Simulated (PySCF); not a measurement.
ClCs, charge +2, triplet, at the geometry of the source list (a state made from the parent by changing its charge; the spin is typed, not shown lowest) (all electrons, no relativity); B3LYP/3-21G run with PySCF.

PySCF was given this input:
```python
from pyscf import gto, scf, dft

mol = gto.Mole()
mol.atom = '''
    Cs   -0.896400   -0.791600   -0.841800
    Cl    0.896400    0.791600    0.841800
'''
mol.basis = '3-21g'
mol.charge = 2
mol.spin = 2
mol.verbose = 4
mol.build()

mf = dft.ROKS(mol)
mf.xc = 'b3lyp'
mf.kernel()
```

It wrote (shortened):

```
PySCF version 2.14.0

[INPUT] verbose = 4
[INPUT] num. atoms = 2
[INPUT] num. electrons = 70
[INPUT] charge = 2
[INPUT] spin (= nelec alpha-beta = 2S) = 2
[INPUT] symmetry False subgroup None
[INPUT] Mole.unit = angstrom
[INPUT] Symbol           X                Y                Z      unit          X                Y                Z       unit  Magmom
[INPUT]  1 Cs    -0.896400000000  -0.791600000000  -0.841800000000 AA   -1.693950498060  -1.495907200206  -1.590771451659 Bohr   0.0
[INPUT]  2 Cl     0.896400000000   0.791600000000   0.841800000000 AA    1.693950498060   1.495907200206   1.590771451659 Bohr   0.0

nuclear repulsion = 169.160359167453
number of shells = 22
number of NR pGTOs = 111
number of NR cGTOs = 48
basis = 3-21g
ecp = {}

******** <class 'pyscf.dft.roks.ROKS'> ********
method = ROKS
initial guess = minao
damping factor = 0
level_shift factor = 0
DIIS = <class 'pyscf.scf.diis.CDIIS'>
diis_start_cycle = 1
diis_space = 8
diis_damp = 0
SCF conv_tol = 1e-09
SCF conv_tol_grad = None
SCF max_cycles = 50
direct_scf = True
direct_scf_tol = 1e-13
num. doubly occ = 34  num. singly occ = 2
XC library pyscf.dft.libxc version 7.1.2
    S. Lehtola, C. Steigemann, M. J. T. Oliveira, and M. A. L. Marques,  SoftwareX 7, 1–5 (2018)
XC functionals = b3lyp
    P. J. Stephens, F. J. Devlin, C. F. Chabalowski, and M. J. Frisch,  J. Phys. Chem. 98, 11623 (1994)
radial grids:
    Treutler-Ahlrichs [JCP 102, 346 (1995); DOI:10.1063/1.469408] (M4) radial grids

becke partition: Becke, JCP 88, 2547 (1988); DOI:10.1063/1.454033
pruning grids: <function nwchem_prune>
grids dens level: 3
symmetrized grids: False
atomic radii adjust function: <function treutler_atomic_radii_adjust>
small_rho_cutoff = 0
Set gradient conv threshold to 3.16228e-05
tot grids = 42592
init E= -7969.96171612847
  HOMO = -0.393743954835576  LUMO = -0.0888794670855657  gap/eV = 8.29579
cycle= 1 E= -7989.92879312429  delta_E=  -20  |g|= 0.324  |ddm|= 1.27
  HOMO = -0.908533088626523  LUMO = -0.329243569760858  gap/eV = 15.76327
cycle= 2 E= -7989.15455993592  delta_E= 0.774  |g|= 0.975  |ddm|= 1.74

WARN: HOMO -0.339717806779207 >= LUMO -0.816710607709617

cycle= 3 E= -7989.18417772621  delta_E= -0.0296  |g|= 0.426  |ddm|= 2.55
  HOMO = -0.862389240976033  LUMO = -0.345437228183985  gap/eV = 14.06698
cycle= 4 E= -7989.9632017376  delta_E= -0.779  |g|= 0.122  |ddm|= 1.86
  HOMO = -0.817220714831931  LUMO = -0.326274512772069  gap/eV = 13.35933
cycle= 5 E= -7989.96556909526  delta_E= -0.00237  |g|= 0.0823  |ddm|= 0.135
  HOMO = -0.821393467885797  LUMO = -0.32083539046727  gap/eV = 13.62088
cycle= 6 E= -7989.96817696704  delta_E= -0.00261  |g|= 0.054  |ddm|= 0.0624
  HOMO = -0.836933673934075  LUMO = -0.322578862542235  gap/eV = 13.99631
cycle= 7 E= -7989.96985840998  delta_E= -0.00168  |g|= 0.0186  |ddm|= 0.0685
  HOMO = -0.844480428705486  LUMO = -0.324491601329249  gap/eV = 14.14962
cycle= 8 E= -7989.97010305928  delta_E= -0.000245  |g|= 0.00121  |ddm|= 0.0387
  HOMO = -0.84491088888721  LUMO = -0.32471900698082  gap/eV = 14.15514
cycle= 9 E= -7989.97010597477  delta_E= -2.92e-06  |g|= 0.000394  |ddm|= 0.00882
  HOMO = -0.844944509465858  LUMO = -0.324734479649795  gap/eV = 14.15564
cycle= 10 E= -7989.97010641377  delta_E= -4.39e-07  |g|= 0.000189  |ddm|= 0.00257
  HOMO = -0.844868389052956  LUMO = -0.32472129036829  gap/eV = 14.15392
cycle= 11 E= -7989.97010644161  delta_E= -2.78e-08  |g|= 1.21e-05  |ddm|= 0.000431
  HOMO = -0.844872556866804  LUMO = -0.324721571413954  gap/eV = 14.15403
cycle= 12 E= -7989.97010644172  delta_E= -1.11e-10  |g|= 1.91e-06  |ddm|= 3.53e-05
  HOMO = -0.844873234977815  LUMO = -0.324721490272964  gap/eV = 14.15405
Extra cycle  E= -7989.97010644172  delta_E= -5.46e-12  |g|= 2.47e-06  |ddm|= 3.11e-05
converged SCF energy = -7989.97010644172
```
